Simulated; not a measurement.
# Worked example: AlBr3 + C2H3F2 → AlBr2 + C2H3BrF2

Species: AlBr3 (aluminum bromide) `[Br][Al]([Br])[Br]`, singlet; C2H3F2 `[CH2]C(F)F`, doublet; AlBr2 `[Br][Al][Br]`, doublet; C2H3BrF2 (2-bromo-1,1-difluoroethane) `FC(F)CBr`, singlet. A radical takes Br: the energy is the difference in strength between the Al–Br bond broken and the C–Br bond made.

Shapes, held fixed at every level: PBE0-D4/def2-TZVP. Flexible molecules stand in one conformer, not always the lowest. Programs: an electronic-structure code. Electronic energies: no zero-point or thermal term.

At CCSD(T)/def2-TZVPP; 1 Eh = 2625.50 kJ/mol:

| species | energy (Eh) |
| --- | --- |
| AlBr3 | -7960.329591 |
| C2H3F2 | -277.283406 |
| AlBr2 | -5387.507443 |
| C2H3BrF2 | -2850.062297 |

**Question.** Work out ΔE of the reaction at this level.

**Answer.** 
1. Products less reactants: (-5387.507443) + (-2850.062297) − [(-7960.329591) + (-277.283406)] = 0.043257 Eh = +113.6 kJ/mol.

Other levels give +92.6 (PBE-D4/def2-TZVPP) to +152.0 kJ/mol (HF/def2-TZVPP). No measured value is set beside it here. Open shells run unrestricted. Relativity is left out for Br. Outer-core shells of Br are correlated, in sets that cover them unevenly.

Cost: 31 timed runs behind this (inputs of 3 to 8 atoms) took 2 s to 2.7 min of wall time each (median 6.5 s), on 2 to 4 threads of various AMD EPYC and Arm Neoverse processors (where recorded), plus one NVIDIA H100 GPU for one of the runs. Some hosts and some GPUs were shared, so the times are rough. The program was a development build.
